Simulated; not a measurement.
ZrCp2(SeMe)2 (C12H16Se2Zr). Charge 0, multiplicity 1. Geometry PBE-D4/def2-SVP, basis def2-TZVP.

```xyz
31

Zr    0.286    0.318    0.274
C     2.603    1.240    0.713
C     2.037    0.853    1.965
C     0.937    1.722    2.237
C     0.815    2.635    1.148
C     1.845    2.333    0.204
H     3.478    0.783    0.234
H     2.402    0.044    2.611
H     0.308    1.706    3.135
H     0.067    3.431    1.052
H     2.018    2.847   -0.749
C    -1.460   -1.484   -0.065
C    -2.122   -0.411    0.601
C    -1.539   -0.267    1.891
C    -0.530   -1.274    2.035
C    -0.488   -2.029    0.831
H    -1.674   -1.843   -1.078
H    -2.928    0.209    0.194
H    -1.839    0.466    2.650
H     0.092   -1.445    2.922
H     0.182   -2.871    0.627
Se   -0.871    1.919   -1.478
C    -2.038    0.796   -2.607
H    -1.449   -0.012   -3.080
H    -2.455    1.447   -3.398
H    -2.874    0.360   -2.027
Se    1.960   -1.030   -1.264
C     0.940   -2.411   -2.245
H     0.539   -3.183   -1.561
H     1.645   -2.892   -2.949
H     0.115   -1.955   -2.823
```

```json
{"run": "A", "HOMO (eV)": "-4.58", "LUMO (eV)": "-2.27"}
{"run": "B", "HOMO (eV)": "-5.13", "LUMO (eV)": "-1.89"}
{"run": "C", "HOMO (eV)": "-5.51", "LUMO (eV)": "-1.53"}
{"run": "D", "HOMO (eV)": "-4.78", "LUMO (eV)": "-2.17"}
{"run": "E", "HOMO (eV)": "-4.51", "LUMO (eV)": "-2.18"}
{"run": "F", "HOMO (eV)": "-7.91", "LUMO (eV)": "0.43"}
```

In the def2 sets Zr takes a core potential; there is no spin–orbit coupling. LC-ωPBE has ω = 0.4 bohr⁻¹. Single mean-field runs in def2-TZVP are fitted with def2-universal-jkfit.

Question: The runs used LC-ωPBE, PBE, PBE0, r2SCAN, r2SCANh, revPBE. Estimate which is which.

Answer: A PBE (0 % exact exchange); B r2SCANh (10 % exact exchange); C PBE0 (25 % exact exchange); D r2SCAN (0 % exact exchange); E revPBE (0 % exact exchange); F LC-ωPBE (range-separated). Exact exchange lowers occupied and raises empty levels; among semilocal functionals meta-GGAs tend to open the gap a little, and such runs are hard to tell apart. The gap grows from 2.31 eV (PBE) to 8.34 eV (LC-ωPBE).

Run times: 6 timed runs behind this (inputs of 31 atoms) took 19 to 28 s of wall time each (median 24 s), on one NVIDIA H100 GPU, with 2 threads of AMD EPYC 7R13. Among them: LC-wPBE/def2-TZVP single point, 25 s; PBE-D4/def2-TZVP single point, 28 s. Launch command: `dft run in.yaml --threads 2 --pin off --events-out ev --progress --plain --max-ram 32768MiB --backend cuda --devices 0, --max-vram 18GiB`. This isn't a like-for-like benchmark. The hosts and some GPUs were shared with other jobs. The program was a development build.
